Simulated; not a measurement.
Gas-phase electronic energies from the program, PBE0-D4/def2-TZVP geometries. CCSD(T)/CBS is the MP2 limit (def2-TZVPP, def2-QZVPP) plus CCSD(T) − MP2 in def2-TZVPP, frozen cores. This one scheme is used for every species. Functionals use def2-TZVPP. One conformer a species, not always the lowest.

Consider the ligand exchange at a B–C bond: `BCCN` + `C=C=N` → `BN=C=C` + `CCN`.

```tsv
level	ΔE (kJ/mol)
B97M-V	-133.0
CAM-B3LYP-D4	-133.7
SCS-MP2/def2-TZVPP	-126.8
MP2/def2-QZVPP	-129.2
```

Question: What does CCSD(T)/CBS give? (Estimate.)

Answer: The calculation gave: -125.3 kJ/mol. The listed levels differ from it by -7.7, -8.4, -1.5, -3.9 kJ/mol.

Largest T1 diagnostic among the species: 0.017.

From r2SCAN to r2SCAN0 (25 % exact exchange), in def2-TZVPP and without D4, ΔE moves by +3.7 kJ/mol. Leaving LDA and LC-ωPBE aside and taking each functional with its dispersion term where it has one, the values, not all of them listed here, spread over 20.9 kJ/mol, from BLYP-D4 to ωB97X-V. LDA lies −6.7 kJ/mol from PBE without D4. At CCSD(T), def2-SVP lies −15.7 kJ/mol from the extrapolated value and def2-TZVPP −0.1 kJ/mol.

CCSD(T)/CBS has its own doubt, a few kJ/mol and more with outer-core shells, so smaller differences from it don't rank the levels.

Wall-clock times of runs on species here (6 to 12 atoms): BLYP-D4/def2-TZVPP single point (4 runs), 0.5 to 2.5 s each on 2 to 4 threads; CCSD(T)/def2-QZVPP single point, 54 s on 4 threads. The processor was Arm Neoverse V2 (where recorded). Some hosts were shared, so the times are rough. The program was a development build.
